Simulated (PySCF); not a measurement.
Ligands exchanged one at a time, In OCH3-N(CH3)2. Isolated molecules, 0 K electronic values unless said otherwise. One relaxed conformer stands for each flexible species; it need not be the lowest. Strings in code marks are SMILES.

All values below come from B3LYP-D3(BJ)/def2-TZVP // PBE0-D4/def2-SVP (PySCF 2.14.0). B3LYP has the VWN-RPA correlation part, as in Gaussian. Excitations are Tamm–Dancoff values on a coarser integration grid. The basis has no diffuse functions, so Rydberg states are missing or too high.

```json
[
 {"species": "0 of 3 OCH3 replaced by N(CH3)2 (`C[O][In]([O]C)[O]C`)", "LUMO (eV)": "-2.30", "S1–T1 gap (TDA) (eV)": "0.31"},
 {"species": "1 of 3 OCH3 replaced by N(CH3)2 (`C[O][In]([O]C)[N](C)C`)", "LUMO (eV)": "-1.80", "S1–T1 gap (TDA) (eV)": "0.38"},
 {"species": "2 of 3 OCH3 replaced by N(CH3)2 (`C[O][In]([N](C)C)[N](C)C`)", "LUMO (eV)": "-1.35", "S1–T1 gap (TDA) (eV)": "0.38"},
 {"species": "3 of 3 OCH3 replaced by N(CH3)2 (`[N]([In]([N](C)C)[N](C)C)(C)C`)", "LUMO (eV)": "-0.97", "S1–T1 gap (TDA) (eV)": "0.37"}
]
```
